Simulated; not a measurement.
The californium ion Cf1.5+, configuration [Rn] 5f(up 5, down 5) 7s(up 0.5, down 0) (fractional occupations, a model configuration). Method: scalar-relativistic Kohn-Sham, r2SCAN, spin-polarised, spherical densities, finite nucleus; meta-GGA in the generalised Kohn-Sham scheme; Fermi nuclear charge, rms radius 5.84 fm (estimated from 0.836 A^(1/3) + 0.57 fm); computed with a radial shooting solver on a logarithmic mesh with Libxc functionals.

Unscreened Slater integrals over Kohn-Sham orbitals (hartree). They are taken over the spin-up orbitals.

integral      value
F0(7s,7s)   0.25821
F0(7s,5f)   0.32561
G3(7s,5f)  0.019595
F0(7s,6p)   0.31525
G1(7s,6p)  0.032837
F0(7s,6s)   0.32298
G0(7s,6s)  0.012628
F0(5f,5f)   0.77500
F2(5f,5f)   0.37749
F4(5f,5f)   0.24441
F6(5f,5f)   0.17876
F0(5f,6p)   0.61553
F2(5f,6p)   0.26889
G2(5f,6p)   0.17929
G4(5f,6p)   0.13095
F0(5f,6s)   0.71741
G3(5f,6s)   0.22282
F0(6p,6p)   0.54626
F2(6p,6p)   0.29761
F0(6p,6s)   0.60169
G1(6p,6s)   0.36791
F0(6s,6s)   0.68685

Derived for the open shells (J is the average intra-shell exchange parameter used in DFT+U). 5f: F4/F2 = 0.647, F6/F2 = 0.474, J = (286 F2 + 195 F4 + 250 F6)/6435 = 0.03113 hartree.

Run time: the run behind this needed 0.49 s of wall time on one thread (processor not recorded).
